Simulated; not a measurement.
Trial structure: C2H8Cl2Si2 (intended: SMILES C[C@@H]([SiH3])[SiH](Cl)Cl), torsions set: Si3-C2-Si4-Cl5 = 120 deg, H7-C1-C2-Si3 = 120 deg, Si4-C2-Si3-H11 = 180 deg.

```xyz
14

C     -0.4877     0.8106    -1.2744
C     -0.2472    -0.3716    -0.3379
Si     1.5892    -0.6627    -0.0978
Si    -1.0560    -0.0891     1.3334
Cl    -1.9497     1.8044     1.3747
Cl     0.3597    -0.2224     2.8734
H     -1.0589     0.4952    -2.1740
H      0.4816     1.2457    -1.5983
H     -1.0597     1.6036    -0.7471
H     -0.6875    -1.2868    -0.7865
H      2.2234    -0.8840    -1.4057
H      2.1958     0.5120     0.5461
H      1.7922    -1.8471     0.7495
H     -2.0951    -1.1080     1.5446
```
Charge 0, spin multiplicity 1.

Level of theory: PBE-D3(BJ)/def2-TZVP, restricted.

After 26 energy evaluations the energy has fallen by 40.80 kJ/mol and the intended bonds are there. The end point (C1): minimum. The set torsions now read -180, 56, 165°.

Final geometry:
```xyz
14

C     -0.2711     1.0895    -1.1269
C     -0.2917    -0.2261    -0.3223
Si     1.4247    -1.0352    -0.2721
Si    -0.9953    -0.0445     1.3945
Cl    -2.8678     0.8308     1.3156
Cl     0.2378     1.1567     2.5378
H      0.1165     0.9270    -2.1436
H      0.3720     1.8380    -0.6421
H     -1.2781     1.5220    -1.2162
H     -0.9589    -0.9614    -0.8121
H      1.7852    -1.4892    -1.6519
H      2.4409    -0.0454     0.1938
H      1.4282    -2.2180     0.6445
H     -1.1422    -1.3445     2.1008
```

On the way the run lingered on a plateau 20.29 kJ/mol above its end. Bonds are judged by distance (1.2 times the sum of covalent radii, 1.32 for bridging hydrogen, 1.5 where pieces are held stiffly; atoms across a flat four-ring of two O, N, S or halogen bridges, and doubly bridged s-block atoms, are not joined).
